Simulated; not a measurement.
Question: The mean radii <r> (bohr) of the occupied orbitals of an atom or ion are listed with their occupations. Calculated with a radial shooting solver on a logarithmic mesh with Libxc functionals: Dirac Kohn-Sham, PBE, spin-unpolarised, spherical densities, point nucleus.

orbital     occ.      <r>
1s1/2          2  0.01196
2s1/2          2  0.04934
2p1/2          2  0.03947
2p3/2          4  0.05086
3s1/2          2   0.1288
3p1/2          2   0.1204
3p3/2          4   0.1405
3d3/2          4   0.1205
3d5/2          6   0.1262
4s1/2          2   0.2721
4p1/2          2   0.2684
4p3/2          4   0.3029
4d3/2          4   0.2933
4d5/2          6   0.3027
4f5/2    4.28571   0.2785
4f7/2    5.71429   0.2827

Name the element and its charge. Open shells, if any, are shared by 2j + 1.

Answer: Z = 100, fermium, charge +44: Fm44+ in [Kr] 4d10 4f10. The 1s radius gives Z: for a bare nucleus <r> = (2 gamma + 1)/(2Z) with gamma = sqrt(1 - (Z/c)^2), 0.01184 bohr for Z = 100, and screening makes it slightly larger (0.01196 here). The occupations add up to 56, and the charge is Z minus that.

Cost: the run behind this needed 0.14 s (wall time) on one thread (processor not recorded).
